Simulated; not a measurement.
Results of a calculation; reference values are marked as such.
Rh+, 44 electrons, occupied as [Kr] 4d8 (the NIST ground configuration). Level of theory: scalar-relativistic Kohn-Sham, PBEsol, spin-polarised, spherical densities, point nucleus; open shells are filled with parallel spins first (spin-orbit coupling, left out, can overturn this in heavy ions) (a radial shooting solver on a logarithmic mesh with Libxc functionals).

Radial electron density D(r) = 4 pi r^2 rho(r):

r (bohr),D(r) (e/bohr),spin D(r)
0.002864,6.557,-0.0000750
0.003759,10.11,-0.000115
0.004934,15.20,-0.000173
0.006477,22.12,-0.000250
0.008502,30.83,-0.000347
0.01107,40.36,-0.000454
0.01453,49.67,-0.000565
0.01907,55.98,-0.000662
0.02503,57.04,-0.000733
0.03286,53.16,-0.000699
0.04279,49.16,-0.0000332
0.05616,51.75,0.00363
0.07372,62.67,0.0174
0.09676,71.67,0.0560
0.127,65.92,0.138
0.1654,51.38,0.254
0.2171,47.66,0.348
0.2849,55.81,0.300
0.374,50.55,0.0971
0.4909,28.73,0.00185
0.6444,15.21,0.359
0.839,15.33,1.05
1.101,14.42,1.49
1.446,8.819,1.29
1.897,3.898,0.756
2.491,1.388,0.301
3.243,0.3965,0.0798
4.257,0.07298,0.0114
5.587,0.007412,0.000663

D(r) has 4 maxima, at r = 0.0229, 0.102, 0.309, 0.931 bohr, and minima at 0.0456, 0.200, 0.709 bohr, inside which lie 2.02, 11.16, 29.04 electrons.

The calculation behind this needed 0.22 s of wall time on one thread (processor not recorded).
